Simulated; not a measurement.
Reactions of FH₃OSiTe (`O[SiH](F)[TeH]`).

Program: an electronic-structure code. Geometries: PBE0-D4/def2-TZVP. ΔE: electronic, gas phase. CBS: MP2 limit from def2 TZ/QZ plus the TZ coupled-cluster correction, frozen cores. This one scheme is used for every species. Elements past krypton have def2 core potentials. For Ge, Te outer-core shells are correlated without core-valence functions, which leaves a few kJ/mol of doubt a bond. Scalar relativity is left out up to krypton. One conformer a species, not always the lowest.

| reaction | CCSD(T)/CBS(def2) (kJ/mol) |
| --- | --- |
| `O[SiH](F)[TeH]` + CH₃NH₂ → `NC[TeH]` + `O[SiH2]F` | ? |
| `O[SiH](F)[TeH]` + H–F → `O[SiH](F)F` + H₂Te | -102 |
| `O[SiH](F)[TeH]` + `[OH][GeH2][O][SiH](O)O` → `O[SiH](O)O[SiH](O)F` + `[OH][GeH2][TeH]` | -89 |
| `O[SiH](F)[TeH]` + `CCNC` → `CNC[TeH]` + `C[SiH](O)F` | 46 |
| `O[SiH](F)[TeH]` + `OC(O)[SiH3]` → `O[SiH](O)F` + `OC([SiH3])[TeH]` | -99 |
| `O[SiH](F)[TeH]` + `CBO[SiH](O)F` → `C[Si](O)(F)[TeH]` + `BO[SiH](O)F` | 0 |
| `O[SiH](F)[TeH]` + `CS[SiH]1CC1` → `C[Te][SiH](O)F` + `S[SiH]1CC1` | -17 |
| `O[SiH](F)[TeH]` + `C[CH2][AlH2]` → `C[CH2][AlH][TeH]` + `O[SiH2]F` | ? |
| `O[SiH](F)[TeH]` + `BO[CH2][GeH3]` → `BO[SiH](O)F` + `[GeH3][CH2][TeH]` | -124 |
| `O[SiH](F)[TeH]` + `C=C(F)CF` → `C=C(F)[SiH](O)F` + `FC[TeH]` | ? |

**Question.** Fill in the missing values. (An estimate is asked.)

**Answer.** The calculation gave: `O[SiH](F)[TeH]` + CH₃NH₂ → `NC[TeH]` + `O[SiH2]F`: +92.8 kJ/mol; `O[SiH](F)[TeH]` + `C[CH2][AlH2]` → `C[CH2][AlH][TeH]` + `O[SiH2]F`: -79.0 kJ/mol; `O[SiH](F)[TeH]` + `C=C(F)CF` → `C=C(F)[SiH](O)F` + `FC[TeH]`: +79.0 kJ/mol.

Largest T1 diagnostic: 0.013, for `BO[CH2][GeH3]`.

Wall times of runs on species here (2 to 13 atoms): PBE0-D4/def2-TZVP relaxation (29 runs), 0.76 to 83 s each on 2 to 4 threads, plus one NVIDIA H100 GPU for 2 of the runs; PBE0-D4/def2-TZVP vibrational analysis (20 runs), 1.2 s to 3.4 min each on 2 to 4 threads. They ran on various AMD EPYC, Arm Neoverse and Intel Xeon processors (where recorded). Some hosts and some GPUs were shared, so the times are rough. The program was a development build.
